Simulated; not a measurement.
Two isomers of C3H9AlO: A = `C[CH]([AlH2])CO`, B = `CO[CH](C)[AlH2]`.

Isolated molecules relaxed with PBE0-D4/def2-TZVP; ΔE leaves out vibrations. CCSD(T)/CBS adds triple-zeta CCSD(T) − MP2 to the extrapolated MP2 energy (def2 sets, frozen cores). Functionals use def2-TZVPP. B3LYP here is the variant with VWN-RPA as its local correlation; programs differ in this. One conformer a species, not always the lowest.

Q: Which isomer does CCSD(T)/CBS put lower? Give the gap. (An estimate is asked.)

A: Computed: A, by 54.2 kJ/mol.

Q: Give E(B) − E(A) in kJ/mol with B3LYP, B2PLYP, PBE0-D4, B3LYP-D4, PBE-D4, CCSD(T)/def2-TZVPP, r2SCAN-D4. (Estimate.)

A: Computed: B3LYP 43.1, B2PLYP 47.7, PBE0-D4 49.8, B3LYP-D4 43.5, PBE-D4 44.7, CCSD(T)/def2-TZVPP 51.9, r2SCAN-D4 46.9. None reverses the order clearly.

Largest T1 diagnostic: 0.011.

In def2-TZVPP, CCSD(T) changes the Hartree–Fock value by +4.6 kJ/mol (the triples alone add −0.7 kJ/mol) and MP2 changes it by +10.1 kJ/mol. From PBE to PBE0 (25 % exact exchange), in def2-TZVPP and without D4, E(B) − E(A) moves by +5.2 kJ/mol.

Wall-clock times of runs on species here (14 atoms): PBE-D4/def2-TZVPP single point (2 runs), 1.7 to 2.7 s each; CCSD(T)/def2-TZVPP single point (2 runs), 1.9 to 3.5 min each. They ran on 4 threads of Arm Neoverse V2 or Intel Xeon Platinum 8581C. The hosts were shared, so the times are rough. The program was a development build.
